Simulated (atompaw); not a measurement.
Pseudopotential generation for rhenium: PAW (atompaw), PBE, scalar-relativistic.

Input for atompaw 4.2.0.5:

```
Re 75
GGA-PBE scalarrelativistic loggrid 2001 logderivrange -6 5 276
6 6 5 4 0 0
6 0 0
6 1 0
5 2 5
0 0 0
c
c
c
c
c
v
c
c
c
c
v
c
c
v
v
3
2.90 2.15 2.45 2.75
y
2.7
n
y
3.35
n
y
1.55
n
y
-1.2
n
custom rrkj gramschmidtortho sinc
4 0 vpsmatchnc
2.90
2.90
2.90
2.90
2.85
2.85
0.95
0.95
PWSCFOUT
UPFDX 0.0125d0 UPFXMIN -7.d0 UPFZMESH 75.d0
END
```

Command:

```bash
atompaw < Re.input > Re.log
```

The program printed (summary file):

```
[... start of the log left out ...]
         rc =    2.9166199790365317
        irc =         1517
   rc_shape =    2.1583898400365129
    rc_vloc =    2.4580475191560072
    rc_core =    2.7612595444056787
   Vloc: VPS match (norm-conservation) with l= 4;e=   0.0000E+00
   Projector type: RRKJ pseudization + Gram-Schmidt ortho.
   Sinc^2 compensation charge shape zeroed at   2.1584E+00

 Number of basis functions     8
 No.   n  nodes  l      Energy         Cp coeff         Occ
  1    6    5    0   -0.1474963E+01  0.1000000E+01  0.0000000E+00
  2  999    6    0    0.2700000E+01  0.4611122E+00  0.0000000E+00
  3    6    4    1   -0.9842526E+00  0.1000000E+01  0.0000000E+00
  4  999    5    1    0.3350000E+01  0.2801285E+00  0.0000000E+00
  5    5    2    2   -0.1574073E+01  0.1000000E+01  0.5000000E+01
  6  999    3    2    0.1550000E+01 -0.2452100E+01  0.0000000E+00
  7    4    0    3   -0.4330723E+01  0.1000000E+01  0.1400000E+02
  8  999    1    3   -0.1200000E+01  0.2088459E+00  0.0000000E+00

 Eigenvalues of overlap operator (in the basis of projectors):
    1       -4.13807480E-04
    2        5.81685841E-01
    3        6.88008751E-01
    4        7.87974832E+00
    5        9.59908501E+00
    6        1.14121876E+01
    7        4.16728120E+02
    8        3.30680737E+03

The overlap operator has at least one negative eigenvalue!
It might be not positive definite...
Program is stopping.
This probably means that your projectors are too similar
or that your PAW basis is incomplete.
Advice: try to change your input parameters (f.i. : reference energies).
```

The run stopped because the overlap operator built from these waves and projectors is not positive definite.

The run took about 17 s on one core of a shared server CPU.
